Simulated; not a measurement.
The numbers below are computed, except where a source is named.
Problem. Cm82+, configuration [Ne] 3s2 3p2. Code: a radial shooting solver on a logarithmic mesh with Libxc functionals. Model: Dirac Kohn-Sham, XLYP, spin-unpolarised, spherical densities, finite nucleus; open shells fill j = l - 1/2 first; Fermi nuclear charge, rms radius 5.8153 fm. Some entries of the table are withheld. Estimate them.

orbital,occ.,eigenvalue (eV),<r> (bohr)
1s1/2,2,-136481.1,(1)
2s1/2,2,-32134.24,0.05237
2p1/2,2,(2),0.04207
2p3/2,4,(3),0.05253
3s1/2,2,-12954.37,0.1290
3p1/2,2,(4),0.1198
3p3/2,0,(5),0.1355

Solution. 
(1) 1s1/2 <r> (bohr): 0.01280
(2) 2p1/2 eigenvalue (eV): -31434.71
(3) 2p3/2 eigenvalue (eV): -26585.91
(4) 3p1/2 eigenvalue (eV): -12698.73
(5) 3p3/2 eigenvalue (eV): -11371.07

Run time: the run behind this took 0.04 s on one thread (processor not recorded).
